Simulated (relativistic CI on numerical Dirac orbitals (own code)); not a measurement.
Method of calculation: Dirac-Coulomb-Breit CI, KLI orbitals optimised for each configuration, model QED (radiative potential, 1s self-energy scaled to tabulated hydrogen-like ionisation energies), unscaled Slater integrals (own radial code, finite nucleus).

The strongest absorption lines from the ground level of an ion, among the configurations computed and to levels below about 375 eV (vacuum wavelength in Å, gf): 37.302 (2.2), 37.394 (1.2), 40.390 (0.027), 46.805 (0.27).

**Question.** Which ion is it?
A. Bi XLIV
B. Au XL
C. Fr XLVIII
D. Fr L

**Answer.** C. Fr XLVIII has 40 electrons and the ground level 4s²4p⁶4d⁴ ³P0; the strongest line goes to 4s²4p⁶4d³4f ³D°1. The pattern of lines fixes the number of electrons, and along that sequence the line energies rise steadily with the charge (about as its square where n changes within one kind of shell, about linearly where n is kept but much faster in heavy ions where fine structure, which grows about as Z⁴, sets the gap, and irregularly where shells cross), which fixes Z. Configurations outside the model, such as inner-shell arrays, can give stronger lines. At this charge energies of transitions that change n are usually good to better than 1 %, and those within a shell (Δn = 0) to a few per cent.

LS names give the leading component of a level, which can be under half, so a name can repeat, a term be missing and a line seem to break the LS rules.

The calculation behind this took 1.4 s on one thread of Arm Neoverse V2. The host was shared with other jobs, which can slow a run.
